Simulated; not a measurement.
Consider the ligand exchange at the Si–C bond: `CC[Si](F)(F)Cl` + HCl → `F[Si](F)(Cl)Cl` + `CC`.

Computed with an electronic-structure code on PBE0-D4/def2-TZVP structures; ΔE is electronic, products minus reactants. CBS: MP2 limit from def2 TZ/QZ plus the TZ coupled-cluster correction, frozen cores. This one scheme is used for every species. One conformer a species, not always the lowest.

`CC[Si](F)(F)Cl`:

```xyz
11

C    -0.349   -0.607    1.282
C    -0.593    0.354    0.119
Si    0.705    0.278   -1.181
F     0.815   -1.180   -1.790
F     2.131    0.614   -0.580
Cl    0.357    1.566   -2.711
H     0.597   -0.395    1.784
H    -1.144   -0.526    2.026
H    -0.318   -1.645    0.943
H    -0.647    1.390    0.471
H    -1.555    0.150   -0.363
```

HCl:

```xyz
2

Cl    0.216    0.601    0.023
H    -0.216   -0.601   -0.023
```

`F[Si](F)(Cl)Cl`:

Cartesian coordinates in Å:
```
F 1.216 0.954 -0.481
Si 0.047 0.047 0.044
F -0.036 0.230 1.602
Cl -1.681 0.642 -0.786
Cl 0.454 -1.873 -0.378
```

`CC`:

Z-matrix (Å, degrees):
```
C
C 1 1.519
H 1 1.093 2 111.4
H 1 1.093 2 111.4 3 120.0
H 1 1.093 2 111.4 3 -120.0
H 2 1.093 1 111.4 3 180.0
H 2 1.093 1 111.4 3 -60.0
H 2 1.093 1 111.4 3 60.0
```

```csv
species,HF/CBS(def2) energy (Eh)
`CC[Si](F)(F)Cl`,-1026.36240
HCl,-460.11403
`F[Si](F)(Cl)Cl`,-1407.24611
`CC`,-79.26645
```

Task: Work out ΔE.

Result: ΔE = (-1407.24611) + (-79.26645) − (-1026.36240) − (-460.11403) = -0.03613 Eh = -94.9 kJ/mol. CCSD(T)/CBS gives -82.6 kJ/mol.

Largest T1 diagnostic among the species: 0.010.

The D4 term adds +4.6 kJ/mol with B3LYP and +2.9 kJ/mol with PBE0; it sums over pairs of atoms, weighted by their polarisabilities, and B3LYP, whose exchange is more repulsive, gets the larger term. In def2-TZVPP, CCSD(T) changes the Hartree–Fock value by +13.8 kJ/mol (the triples alone add +0.8 kJ/mol) and MP2 changes it by +9.2 kJ/mol. Leaving LDA and LC-ωPBE aside and taking each functional with its dispersion term where it has one, the values, not all of them listed here, spread over 11.0 kJ/mol, from B97M-V to revPBE-D4. LDA lies +6.7 kJ/mol from PBE without D4.

B3LYP here is the variant with VWN-RPA as its local correlation; programs differ in this.

Wall-clock times of runs on species here (2 to 11 atoms): revPBE-D4/def2-TZVPP single point (4 runs), 0.2 to 2.7 s each on 2 to 4 threads; PBE0-D4/def2-TZVPP single point (4 runs), 0.2 to 4.3 s each on 2 to 4 threads; PBE0-D4/def2-TZVP relaxation (4 runs), 0.65 to 32 s each on 2 to 4 threads, plus one NVIDIA H100 GPU for one of the runs; PBE0-D4/def2-TZVP vibrational analysis (4 runs), 1.5 s to 3.8 min each on 2 to 4 threads, plus one NVIDIA H100 GPU for one of the runs. They ran on AMD EPYC 7R13 or Arm Neoverse V1 (where recorded). Some hosts and some GPUs were shared, so the times are rough. The program was a development build.
